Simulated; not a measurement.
The numbers below are computed, except where a source is named.
Species: Fl. Configuration: [Rn] 5f14 6d10 7s2 7p2 (a chosen configuration; the ground configuration is not known).

Level of theory: Dirac Kohn-Sham, PBEsol, spin-unpolarised, spherical densities, finite nucleus; open shells are shared between the two j in proportion to 2j + 1; Fermi nuclear charge, rms radius 6.1 fm (estimated from 0.836 A^(1/3) + 0.57 fm) (a radial shooting solver on a logarithmic mesh with Libxc functionals).

Energy parts (eV):
total: -1353353.06
kinetic: 1972445.15
electron-nucleus: -3785539.20
Hartree: 479284.29
exchange-correlation: -19543.30

Orbitals (lengths in bohr, moments of r in powers of bohr):
\begin{tabular}{lrrrrr}
orbital & occ. & eigenvalue (eV) & <1/r> & <r^2> & small-component weight \\ \hline
1s1/2 & 2 & -200858.5 & 194.7 & 0.0001323 & 2.15e-01 \\
2s1/2 & 2 & -41171.87 & 52.56 & 0.001870 & 5.35e-02 \\
2p1/2 & 2 & -40223.99 & 53.61 & 0.001188 & 5.44e-02 \\
2p3/2 & 4 & -28217.20 & 29.37 & 0.002335 & 4.03e-02 \\
3s1/2 & 2 & -11077.01 & 18.29 & 0.01243 & 1.88e-02 \\
3p1/2 & 2 & -10589.93 & 18.44 & 0.01078 & 1.90e-02 \\
3p3/2 & 4 & -7678.457 & 12.00 & 0.01675 & 1.48e-02 \\
3d3/2 & 4 & -6892.240 & 11.90 & 0.01223 & 1.47e-02 \\
3d5/2 & 6 & -6406.484 & 10.98 & 0.01373 & 1.38e-02 \\
4s1/2 & 2 & -3191.730 & 7.750 & 0.05588 & 7.37e-03 \\
4p1/2 & 2 & -2948.063 & 7.707 & 0.05392 & 7.32e-03 \\
4p3/2 & 4 & -2113.768 & 5.521 & 0.07784 & 5.71e-03 \\
4d3/2 & 4 & -1729.962 & 5.354 & 0.07361 & 5.47e-03 \\
4d5/2 & 6 & -1597.959 & 5.026 & 0.08033 & 5.15e-03 \\
4f5/2 & 6 & -1094.832 & 4.816 & 0.06833 & 4.80e-03 \\
4f7/2 & 8 & -1055.764 & 4.694 & 0.07125 & 4.66e-03 \\
5s1/2 & 2 & -843.0959 & 3.583 & 0.2147 & 2.82e-03 \\
5p1/2 & 2 & -732.2995 & 3.491 & 0.2214 & 2.72e-03 \\
5p3/2 & 4 & -490.0617 & 2.643 & 0.3157 & 2.06e-03 \\
5d3/2 & 4 & -327.5133 & 2.443 & 0.3533 & 1.82e-03 \\
5d5/2 & 6 & -293.6689 & 2.306 & 0.3858 & 1.69e-03 \\
6s1/2 & 2 & -160.6004 & 1.605 & 0.8745 & 8.64e-04 \\
6p1/2 & 2 & -119.5042 & 1.498 & 0.9875 & 7.69e-04 \\
5f5/2 & 6 & -100.8772 & 1.949 & 0.5153 & 1.26e-03 \\
5f7/2 & 8 & -93.5023 & 1.898 & 0.5402 & 1.21e-03 \\
6p3/2 & 4 & -66.8771 & 1.133 & 1.524 & 5.10e-04 \\
6d3/2 & 4 & -19.5351 & 0.8766 & 2.538 & 3.11e-04 \\
7s1/2 & 2 & -15.2732 & 0.5958 & 5.342 & 1.43e-04 \\
6d5/2 & 6 & -15.2072 & 0.8095 & 2.958 & 2.68e-04 \\
7p1/2 & 0.666667 & -6.6651 & 0.4773 & 8.369 & 8.98e-05 \\
7p3/2 & 1.33333 & -2.5228 & 0.3182 & 18.40 & 3.77e-05 \\
\end{tabular}

The highest occupied level is 7p3/2 at -2.523 eV. Summed over all electrons, <r^2> = 94.34 bohr^2, which gives a Langevin (diamagnetic) susceptibility term of -74.7 x 10^-6 cm^3/mol. The electron density at the nucleus is 4.189e+07 e/bohr^3. The density falls to 0.001 e/bohr^3 at r = 4.79 bohr.

Timing: the run behind this needed 0.19 s of wall time on one thread (processor not recorded).
